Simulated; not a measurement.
```yaml
crystal:
  periodic: [false, false, false]
  atoms:
    - {symbol: Ce, position_ang: [-0.003495, 0.000316, 0.008015]}
    - {symbol: N, position_ang: [0.794124, -0.364473, 2.332454]}
    - {symbol: C, position_ang: [2.035561, -0.003939, 2.035121]}
    - {symbol: N, position_ang: [2.326718, 0.353959, 0.791320]}
    - {symbol: H, position_ang: [0.666883, -0.623141, 3.306187]}
    - {symbol: H, position_ang: [2.824036, -0.003758, 2.819991]}
    - {symbol: H, position_ang: [3.299139, 0.613204, 0.657976]}
    - {symbol: N, position_ang: [-2.331818, 0.792366, 0.360696]}
    - {symbol: C, position_ang: [-2.037423, 2.032644, -0.006603]}
    - {symbol: N, position_ang: [-0.790848, 2.328164, -0.350962]}
    - {symbol: H, position_ang: [-3.308669, 0.660473, 0.604326]}
    - {symbol: H, position_ang: [-2.827392, 2.815636, -0.027083]}
    - {symbol: H, position_ang: [-0.661231, 3.298458, -0.620261]}
    - {symbol: N, position_ang: [-0.362934, -2.324950, -0.789841]}
    - {symbol: C, position_ang: [0.002809, -2.027917, -2.029858]}
    - {symbol: N, position_ang: [0.355865, -0.782651, -2.320983]}
    - {symbol: H, position_ang: [-0.616090, -3.299981, -0.661908]}
    - {symbol: H, position_ang: [0.012972, -2.814187, -2.816822]}
    - {symbol: H, position_ang: [0.621821, -0.650212, -3.291755]}
basis:
  gaussian: {orbitals: def2-mTZVPP, fitting: {mean_field: def2-universal-jkfit}}
total_charge: 1
hamiltonian: {xc: {name: PBE1PBE}, pseudopotentials: {relativity: scalar}}
scf: {omitted_lower_state_checks: [starts]}
output: {forces: true}
```

```sh
$ dft run in.yaml --threads 4 --pin off --events-out ev --progress --plain --max-ram 6963MiB
```

Output, abridged:

```
Error: YAML parse error: error: line 26 column 19: hamiltonian.xc: no functional is named "PBE1PBE"; the names, which are not case-sensitive, are SVWN5, SPW92, PBE, PBE0, PBEsol, revPBE, revPBE0, RPBE, rPW86-PBE, HSE06, wPBEh, LC-wPBE, HISS, HF, BLYP, B3LYP, B3LYP5, BHLYP, CAM-B3LYP, r2SCAN, r2SCANh, r2SCAN0, r2SCAN50, B97, wB97, wB97X, wB97X-V, B97M-V, wB97M-V, B2PLYP, B2GP-PLYP, PBE0-DH, PBE-QIDH
24 |   gaussian: {orbitals: def2-mTZVPP, fitting: {mean_field: def2-universal-jkfit}}
25 | total_charge: 1
26 | hamiltonian: {xc: {name: PBE1PBE}, pseudopotentials: {relativity: scalar}}
27 | scf: {omitted_lower_state_checks: [starts]}
28 | output: {forces: true}
```

Question: Something in this input is off. What?

Answer: The method's name isn't one that the program takes here. The input was rejected before any iteration.

Time and hardware: the run behind this (19 atoms in its input) lasted 0.05 s of wall time on 4 threads of Arm Neoverse V1. The host was shared with other jobs. The program was a development build.
